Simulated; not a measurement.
Question: Np40+, configuration [Kr] 4d10 4f7. Calculated with a radial shooting solver on a logarithmic mesh with Libxc functionals: scalar-relativistic Kohn-Sham, PBE, spin-polarised, spherical densities, finite nucleus; open shells are filled with parallel spins first (spin-orbit coupling, left out, can overturn this in heavy ions); Fermi nuclear charge, rms radius 5.7436 fm. Some entries of the table are withheld. Estimate them.

orbital  occ.  eigenvalue (Ry)  <1/r> (bohr^-1)  <r^2> (bohr^2)
1s down     1        -8863.689            125.0       0.0002540
1s up       1        -8863.687            125.0       0.0002540
2s up       1        -1757.609            29.48        0.003788
2s down     1        -1757.579            29.48        0.003787
2p up       3        -1475.562            24.49        0.003403
2p down     3        -1475.535            24.49        0.003403
3s up       1        -529.7386            10.89         0.02411
3s down     1        -528.9420            10.91         0.02406
3p up       3        -451.4236            9.497         0.02587
3p down     3        -450.5761            9.511         0.02581
3d up       5        -384.8023            8.798         0.02151
3d down     5        -384.1481            8.811         0.02143
4s up       1        -212.2513            4.948          0.1042
4s down     1        -211.1217            4.935          0.1045
4p up       3        -185.3379            4.399          0.1185
4p down     3        -184.2965            4.386          0.1189
4d up       5        -159.4216            4.043          0.1229
4d down     5        -158.3838            4.029          0.1235
4f up       7              (1)            3.766          0.1083
4f down     0              (2)            3.755          0.1092

Answer: 
(1) 4f up eigenvalue (Ry): -133.7638
(2) 4f down eigenvalue (Ry): -132.5354

The calculation behind this took 0.18 s of wall time on one thread (processor not recorded).
